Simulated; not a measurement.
Trend from Rf+ to Hs+: ionisation energy by Delta-SCF between NIST ground configurations, and size. All-electron calculation, Dirac Kohn-Sham, LDA (Slater exchange, Perdew-Wang correlation), spin-unpolarised, spherical densities, finite nucleus; open shells are shared between the two j in proportion to 2j + 1; Fermi nuclear charge, rms radius of each element as measured or else 0.836 A^(1/3) + 0.57 fm. Program: a radial shooting solver on a logarithmic mesh with Libxc functionals.

| species | configuration | IE (eV) | NIST (eV) | kind | outermost | <r> outermost (bohr) | r at 0.001 e/bohr^3 (bohr) |
|---|---|---|---|---|---|---|---|
| Rf+ | [Rn] 5f14 6d1 7s2 | 14.062 | 14.35 | theory | 7s1/2 | 3.02 | 4.55 |
| Db+ | [Rn] 5f14 6d2 7s2 | 17.264 | 14 | theory | 7s1/2 | 2.89 | 4.51 |
| Sg+ | [Rn] 5f14 6d3 7s2 | 18.215 | 17.1 | semi-emp. | 7s1/2 | 2.79 | 4.45 |
| Bh+ | [Rn] 5f14 6d4 7s2 | 19.119 | 17.5 | semi-emp. | 7s1/2 | 2.69 | 4.38 |
| Hs+ | [Rn] 5f14 6d5 7s2 | 19.989 | 18.2 | semi-emp. | 7s1/2 | 2.60 | 4.31 |

Reference values: NIST Atomic Spectra Database (exp. = measured, semi-emp. = semi-empirical, theory = theoretical value adopted there). Spin polarisation and multiplet splitting are left out, so open shells lie too high by an amount that depends on their filling. Sharing an open shell by 2j + 1 raises it above the true ground level by a part of the spin-orbit splitting, which enters the differences from NIST.

Beside tabulated values, note that spin-unpolarised runs miss the spin-polarisation part of the exchange energy of open shells.

Timing: 10 timed runs behind this took 0.2 to 0.26 s of wall time each (median 0.23 s), on one thread (processor not recorded).
